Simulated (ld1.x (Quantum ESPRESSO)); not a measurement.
## Building the PAW potential for neon (Ne) (LDA (PZ), scalar-relativistic).

ld1.x (Quantum ESPRESSO) 7.5 was run on this input:

```
&input
   title='Ne', zed=10., rel=1, dft='PZ', iswitch=3,
   config='[Ne] 3d-2',
   nld=3, rlderiv=1.65, eminld=-5.0, emaxld=5.0, deld=0.02
 /
 &inputp
   pseudotype=3, lpaw=.true., tm=.true., lloc=-1, rcloc=0.65,
   nlcc=.true., new_core_ps=.true., rcore=0.40,
   which_augfun='PSQ', rmatch_augfun_nc=.true.,
   file_pseudopw='Ne.UPF', file_wfcaegen='ae.wfc', file_wfcncgen='nc.wfc', file_beta='beta', file_chi='chi', file_wfcusgen='us.wfc'
 /
6
2S  1  0   2.00   0.00  0.55  0.70  0.0
2S  1  0   0.00  -2.05  0.55  0.70  0.0
2P  2  1   6.00   0.00  1.40  1.50  0.0
2P  2  1   0.00  -0.65  1.40  1.50  0.0
3D  3  2  -2.00   0.10  1.25  1.45  0.0
3D  3  2  -2.00   2.00  1.25  1.45  0.0
 &test
   configts(1)='2s2 2p6'
 /
```

Command:

```bash
ld1.x < Ne.in > Ne.out
```

The program printed (shortened: banner, matrices, multipoles, cross overlaps and the repeated all-electron block are left out):

```
Program LD1 v.7.5
     --------------------------- All-electron run ----------------------------

     Ne
     scalar relativistic calculation

     atomic number is 10.00
     dft =PZ   lsd =0 sic =0 latt =0  beta=0.20 tr2=1.0E-14
     Exchange-correlation= PZ
                           (   1   1   0   0   0   0   0)
     mesh =1113 r(mesh) =  99.22747 a.u. xmin = -7.00 dx = 0.01250
     1 Ry =  13.60569312 eV, c = 137.03599908

     n l     nl                  e(Ry)          e(Ha)          e(eV)
     1 0     1S 1( 2.00)       -60.6962       -30.3481      -825.8134
     2 0     2S 1( 2.00)        -2.6542        -1.3271       -36.1119
     2 1     2P 1( 6.00)        -0.9946        -0.4973       -13.5319

     final scf error:  3.4E-15 reached in  25 iterations

     Etot =    -256.744275 Ry,    -128.372137 Ha,   -3493.183812 eV

     Ekin =     256.293533 Ry,     128.146766 Ha,    3487.051158 eV
     Encl =    -621.162573 Ry,    -310.581287 Ha,   -8451.347351 eV
     Eh   =     131.559932 Ry,      65.779966 Ha,    1789.964066 eV
     Exc  =     -23.435167 Ry,     -11.717583 Ha,    -318.851686 eV

     normalization and overlap integrals

     s(1S/1S) =  1.000000  <r> =   0.1587  <r2> =    0.0340  r(max) =   0.1025
     s(2S/2S) =  1.000000  <r> =   0.9025  <r2> =    0.9962  r(max) =   0.6855
     s(2P/2P) =  1.000000  <r> =   0.9816  <r2> =    1.2979  r(max) =   0.6203

     ------------------------ End of All-electron run ------------------------

     --------------------- Generating PAW atomic setup --------------------

      Generating local potential from pseudized AE potential:
      Matching radius rcloc =   0.6500

      Local pseudo, rcloc= 0.652 Estimated cut-off energy=    57.18 Ry

      Computing core charge for nlcc:

       r > 0.40 : true rho core
      Core charge pseudized with two Bessel functions
      Integrated core pseudo-charge :   0.67
      Wfc-us  2S rcutus= 0.703  Estimated cut-off energy=    90.46 Ry
      Wfc-us  2S rcutus= 0.703  Estimated cut-off energy=    91.53 Ry
      Wfc-us  2P rcutus= 1.488  Estimated cut-off energy=    36.23 Ry
      Wfc-us  2P rcutus= 1.488  Estimated cut-off energy=    39.50 Ry
      Wfc-us  3D rcutus= 1.451  Estimated cut-off energy=    47.94 Ry
      Wfc-us  3D rcutus= 1.451  Estimated cut-off energy=    49.70 Ry

     Required augmentation: PSQ   radius:    1.500000

     Q pseudized with Bessel functions
     Expected ecutrho=     757.1239 due to l1=  0   l2=  2

     Estimated PAW energy =  -80.705762 Ryd

     ------------------- End of pseudopotential generation -------------------

     Computing logarithmic derivative in   1.65481
     Computing logarithmic derivative in   1.65481
     Computing the partial wave expansion
     R is outside the sphere for l=    0 j= 0.00
     R is outside the sphere for l=    0 j= 0.00
     R is outside the sphere for l=    1 j= 0.00
     R is outside the sphere for l=    1 j= 0.00
     R is outside the sphere for l=    2 j= 0.00
     R is outside the sphere for l=    2 j= 0.00

     ---------------------- Testing the pseudopotential ----------------------

     Ne
     scalar relativistic calculation

     atomic number is 10.00   valence charge is  8.00
     dft = SLA  PZ   NOGX NOGC   lsd =0 sic =0 latt =0  beta=0.20 tr2=1.0E-14
     mesh =1113 r(mesh) =  99.22747 xmin = -7.00 dx = 0.01250

     n l     nl             e AE (Ry)        e PS (Ry)    De AE-PS (Ry)
     1 0     2S   1( 2.00)       -2.65417       -2.65425        0.00007
     2 1     2P   1( 6.00)       -0.99458       -0.99458        0.00000

     eps = 1.5E-15  iter =  4

     Etot =    -256.744275 Ry,    -128.372137 Ha,   -3493.183812 eV
     Etotps =   -80.705914 Ry,     -40.352957 Ha,   -1098.059897 eV

     Ekin =      72.707306 Ry,      36.353653 Ha,     989.233291 eV
     Encl =    -192.143201 Ry,     -96.071601 Ha,   -2614.241431 eV
     Ehrt =      62.165145 Ry,      31.082572 Ha,     845.799882 eV
     Ecxc =     -23.435163 Ry,     -11.717582 Ha,    -318.851638 eV
     (Ecc =      -1.614896 Ry,      -0.807448 Ha,     -21.971773 eV)

     ---------------------- End of pseudopotential test ----------------------
```

Generation and configuration tests took about 1.4 s on one core of a shared server CPU.

Transferability test of the new file with ld1.x, input:

```
&input
   title='Ne', zed=10., rel=1, dft='PZ', iswitch=2,
   config='[Ne] 3d-2'
 /
 &test
   file_pseudo='Ne.UPF', nconf=9,
   configts(1)='2s2 2p6',
   configts(2)='2s2 2p5',
   configts(3)='2s2 2p4',
   configts(4)='2s2 2p3',
   configts(5)='2s1 2p6',
   configts(6)='2s2 2p5.5',
   configts(7)='2s2 2p2',
   configts(8)='2s2 2p5', lsdts(8)=1,
   configts(9)='2s2 2p4', lsdts(9)=1
 /
```

```bash
ld1.x < Ne.test.in > Ne.test.out
```

Pseudopotential blocks of its output, shortened (energy terms left out; the distinct warnings before each block abridged to one line each):

```
     ---------------------- Testing the pseudopotential ----------------------

     n l     nl             e AE (Ry)        e PS (Ry)    De AE-PS (Ry)
     1 0     2S   1( 2.00)       -2.65417       -2.65425        0.00007
     2 1     2P   1( 6.00)       -0.99458       -0.99458        0.00000

     eps = 1.5E-15  iter =  4

     Etot =    -256.744275 Ry,    -128.372137 Ha,   -3493.183812 eV
     Etotps =   -80.705914 Ry,     -40.352957 Ha,   -1098.059897 eV

     ---------------------- End of pseudopotential test ----------------------

          ---------------------- Testing the pseudopotential ----------------------

     n l     nl             e AE (Ry)        e PS (Ry)    De AE-PS (Ry)
     1 0     2S   1( 2.00)       -4.06371       -4.06237       -0.00134
     2 1     2P   1( 5.00)       -2.38368       -2.38210       -0.00159

     eps = 9.8E-15  iter = 15

     Etot =    -255.079321 Ry,    -127.539660 Ha,   -3470.530963 eV
     Etotps =   -79.040731 Ry,     -39.520366 Ha,   -1075.403931 eV
     dEtot_ae =       1.664954 Ry
     dEtot_ps =       1.665183 Ry,   Delta E=      -0.000229 Ry

     ---------------------- End of pseudopotential test ----------------------

          BEWARE! Errors in PS-KS equations
     Warning: n=1, l=0 expected 0 nodes, found 1
     Warning: n=2, l=1 expected 0 nodes, found 1
     ---------------------- Testing the pseudopotential ----------------------

     n l     nl             e AE (Ry)        e PS (Ry)    De AE-PS (Ry)
     1 0     2S   1( 2.00)       -5.71044       -0.75797       -4.95247  !
     2 1     2P   1( 4.00)       -4.03774       -0.25432       -3.78342  !

     eps = 9.8E-16  iter = 94

     Etot =    -251.889319 Ry,    -125.944660 Ha,   -3427.128781 eV
     Etotps =   -13.135094 Ry,      -6.567547 Ha,    -178.712060 eV
     dEtot_ae =       4.854955 Ry
     dEtot_ps =      67.570820 Ry,   Delta E=     -62.715864 Ry

     ---------------------- End of pseudopotential test ----------------------
```

The test run then stopped with an error in new_paw_hamiltonian: “negative rho”.
